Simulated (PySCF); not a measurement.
**Fr⁷⁶⁺: ionisation energy**

Fr⁷⁶⁺ [Ne] 3s1 (2S) → Fr⁷⁷⁺ [Ne] (1S), as a difference of total energies. All numbers are calculated (PySCF 2.14, the spin-free X2C one-electron Hamiltonian (Gaussian nucleus), in an even-tempered Gaussian basis (16 s from 26 bohr⁻², ratio 2.5; 12 p from 34 bohr⁻², ratio 2.5; 4 d from 120 bohr⁻², ratio 2.7; 4 f from 180 bohr⁻², ratio 2.7)). Correlated levels: outer shells: 1s2 frozen; virtual orbitals above 40 to 60 times the deepest correlated orbital energy dropped. The calculations carry no spin-orbit coupling.

| method | ionisation energy (eV) |
| --- | --- |
| UHF | 10594.9 |
| MP2 (outer shells) | 10595.8 |
| SCS-MP2 (outer shells) | 10595.6 |
| CCSD (outer shells) | 10595.8 |
| CCSD(T) (outer shells) | 10595.8 |

Breit and QED terms and the two-electron picture change are absent.

For comparison: 10590 ± 110 eV (theoretical estimate listed by NIST; NIST Atomic Spectra Database, ionization energies).
